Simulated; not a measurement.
PBE against PBE0 for [Sn(OH)3]+ (SMILES [OH][Sn+]([OH])[OH]). Each level is taken at its own relaxed geometries (where no basis is named, def2-TZVP with def2 ECPs; DFT functionals carry a dispersion term only where D3 is named).

The structure compared is the lowest at PBE0 among those that both levels reach and that pass the checks made (modes over 15 cm⁻¹, clear bonding, no singlet with degenerate open orbitals and, where defined, T1 under 0.022 for singlets or 0.03 for open shells and <S²> within 0.1 of the pure value). Its geometry at PBE:

```xyz
7

Sn     0.0661    -0.1087     0.1139
O      1.8147    -0.5197    -0.5739
H      2.0374    -0.0690    -1.4161
O     -0.2996    -1.0224     1.7562
H     -1.1889    -0.8230     2.1209
O     -1.3229     1.0445    -0.5793
H     -1.1067     1.4982    -1.4216
```
Charge +1, spin multiplicity 1.

```csv
quantity,PBE,r2SCAN,B3LYP (VWN5),PBE0
mean O–H bond of the singlet (Å),0.981,0.972,0.972,?
mean O–Sn bond of the singlet (Å),1.924,1.900,1.907,?
highest mode of the singlet (cm⁻¹),3636,3744,3742,?
harmonic zero-point energy of the singlet (kcal/mol),24.07,24.74,24.70,?
```

Estimate the withheld PBE0 values from the levels shown.


- mean O–H bond of the singlet (Å), PBE0: 0.968
- mean O–Sn bond of the singlet (Å), PBE0: 1.890
- highest mode of the singlet (cm⁻¹), PBE0: 3812
- harmonic zero-point energy of the singlet (kcal/mol), PBE0: 25.14

PBE − PBE0: mean O–H bond of the singlet (Å) +0.013; mean O–Sn bond of the singlet (Å) +0.034; highest mode of the singlet (cm⁻¹) -176; harmonic zero-point energy of the singlet (kcal/mol) -1.07.

From some starts the two end differently, for example:
- multiplicity 3: PBE gives same bonds, pyramidal, angles summing to 274° (C1 minimum); PBE0 gives same bonds, pyramidal, angles summing to 276° (Cs minimum, +48.5 kcal/mol above the structure compared).

Open shells are unrestricted. Singlets are unrestricted at PBE, r2SCAN, B3LYP (VWN5), PBE0. Only some starts were tried; other isomers or loose complexes may lie lower. Modes are matched by rank, not by symmetry. The multiplicity alone is fixed; the levels may sit in different spatial states. 

PBE0 is itself an approximate functional, so these are differences between two approximations. Differences are taken before rounding.
Like structures have the same bonds, angles within 12° and torsions within 30°; open shells and d-metal species must also agree within 0.045 Å and 12 % in the top mode, and such a diatomic may not be both longer by over 0.015 Å and stiffer by over 3 % at one level, to screen out the grossest mismatches of electronic state.
Spin–orbit coupling is left out, which matters for heavy atoms.
Bonds are judged by distance (1.2 times the sum of covalent radii, 1.32 for bridging hydrogen, 1.5 where pieces are held stiffly; atoms across a flat four-ring of two O, N, S or halogen bridges, and doubly bridged s-block atoms, are not joined).
